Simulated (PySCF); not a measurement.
GeHF₂Cl, SMILES [F][GeH]([F])[Cl]. Atoms are numbered in the order given.

```xyz
5

Ge    -0.3284    -0.2931     0.0000
F     -1.0416     0.4736     1.3723
F     -1.0416     0.4736    -1.3723
Cl     1.7592     0.1553     0.0000
H     -0.6472    -1.7838     0.0000
```

Geometry optimised at B3LYP-D3(BJ)/def2-SVP.

Calculation: B3LYP/def2-TZVPD in PySCF.

Mulliken values depend strongly on the basis, most of all with diffuse functions as here. ESP charges are fitted to the potential on shells at 1.4 to 2.0 van der Waals radii. Atomic charges (e):

```
atom    IAO  ESP fit  Mulliken  meta-Löwdin
----  -----  -------  --------  -----------
Ge1    1.38     0.52      0.98         1.30
F2    -0.51    -0.23     -0.34        -0.49
F3    -0.51    -0.23     -0.34        -0.49
Cl4   -0.27    -0.11     -0.31        -0.26
H5    -0.09     0.05      0.01        -0.06
```
